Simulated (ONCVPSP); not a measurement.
**americium (Am): ONCV pseudisation with PBE, scalar-relativistic reference atom.**

- Element: americium (Am)
- Generator: ONCVPSP 4.0.1
- Type: optimised norm-conserving Vanderbilt (ONCV)
- Functional: PBE
- Relativity: scalar-relativistic
- Frozen core: [Xe] 4f14 5d10 5f6
- Valence charge: 11
- Reference configuration: 6s2 6p6 6d1 7s2
- Partial waves: 6s+7s: rc 2.50 bohr, ncon 4, nbas 7, qcut 4.3 1/bohr, 2 projectors; 6p: rc 2.35 bohr, ncon 3, nbas 6, qcut 7.2 1/bohr, 2 projectors, debl 3.5 Ha; 6d: rc 4.00 bohr, ncon 3, nbas 8, qcut 4.3 1/bohr, 2 projectors, debl 3.6 Ha; f scattering state at 0.25 Ha: rc 3.55 bohr, ncon 3, nbas 7, qcut 3.5 1/bohr, 1 projector
- Local potential: polynomial inside 2.00 bohr (lpopt 5, dvloc0 -1 Ha)
- Core correction: Teter function, fcfact 5, rcfact 1.75

Question: Estimate the cutoffs (Ha) at which the residual kinetic energy of the hardest occupied pseudo-wave falls to 1 and 0.1 mHa per electron.

Answer: 13 Ha and 16 Ha.

Question: Does the potential have ghost states?

Answer: No bound ghost flagged; GHOST(+) flagged for s at 65.7 eV, d at 85.8 eV.

Question: Which valence shell sets the plane-wave cutoff?

Answer: 6p: 13 Ha for 1 mHa per electron, against 7 Ha for 7s.

Its largest configuration-test error is -280 meV (6s2 6p6 6d1 7s0). 1 of 4 tests not solved or not reliable.

The ONCVPSP run behind this took 4.9 s on one thread (processor not recorded).
